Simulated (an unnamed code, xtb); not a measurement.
One start relaxed at several levels (xtb for GFN2-xTB, else the unnamed code in def2-TZVP; correlated levels with the program's default frozen cores; the unnamed code runs restricted): [BH2]+, start shape: bent 150.

```xyz
3

B     -0.0600    -0.1271    -0.1338
H     -0.0273     0.8626    -0.6665
H      0.0873    -0.7355     0.8003
```
Charge +1, spin multiplicity 1.

Bonds are judged by distance (1.2 times the sum of covalent radii, 1.32 for bridging hydrogen, 1.5 where pieces are held stiffly; atoms across a flat four-ring of two O, N, S or halogen bridges, and doubly bridged s-block atoms, are not joined).

| level | first stationary point | lowering from it (kcal/mol) | final structure | point group | B–H bonds (Å) | lowest mode (cm⁻¹) | rough cost (core-s, shared machine) |
|---|---|---|---|---|---|---|---|
| GFN2-xTB | minimum | 0.0 | same bonds, linear | D∞h | 1.175 | 384 | - |
| HF | minimum | 0.0 | same bonds, linear | D∞h | 1.167 | 1044 | 2 |
| MP2 | minimum | 0.0 | same bonds, linear | D∞h | 1.173 | 1014 | 5 |
| CCSD(T) | minimum | 0.0 | same bonds, linear | D∞h | 1.177 | 1002 | 20 |
